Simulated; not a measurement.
# Competing steps

Reactants: C₂H₈AlN ([CH3][NH][AlH][CH3]) (brackets give SMILES or just the links). Saddle points were found for several chosen steps; others may exist. Gas-phase electronic energies, without zero-point energy, by CCSD(T) at an estimated basis limit (MP2 extrapolated from triple and quadruple zeta, plus CCSD(T) − MP2 in triple zeta); the program, def2-TZVPP and QZVPP, frozen cores, on PBE0-D4/def2-TZVP structures. Extrapolation: Hartree–Fock as exp(−7.88 √X), correlation as X^−2.97. No counterpoise correction.

Task: Rank the steps by the energy of their saddle points, lowest first, and give each saddle's height above the lowest. (To be estimated.)
A. 1,2-elimination, to CH₃Al ([CH2][AlH]) + CH₅N ([CH3][NH2]), still joined by a dative Al–N bond (breaks or loosens Al–N, C–H; forms H–N)
B. 1,2-elimination, to CH₄AlN ([CH3][N][AlH]) + CH₄ (breaks or loosens Al–C, H–N; forms C–H)

Result: The calculation gives: A (0.0 kJ/mol), B (9.5 kJ/mol). Heights count from the lowest.

The lowest of these saddles lies at 297.8 kJ/mol relative to the reactant.

Task: Does the lowest of these saddles lead to the lowest end structure (the products still in contact)? (A judgement: the text doesn't fix the answer.)

Result: The calculation gives: Yes. Relative to the reactant, the ends lie at 215.7 (CH₃Al ([CH2][AlH]) + CH₅N ([CH3][NH2])); 240.4 (CH₄AlN ([CH3][N][AlH]) + CH₄) kJ/mol.

No T1 diagnostic of these runs exceeds 0.018. The restricted Hartree–Fock reference is unstable towards an unrestricted one at one or more of these structures.

For scale, one of the runs: CCSD(T)/def2-TZVPP, 247 basis functions, launched by `dft run in.yaml --threads 4 --pin off --events-out ev --progress --plain --max-ram 9574MiB`. Hardware: 4 CPU threads of an Intel Xeon, shared host. Wall time 110 s; peak host memory 5 GiB.
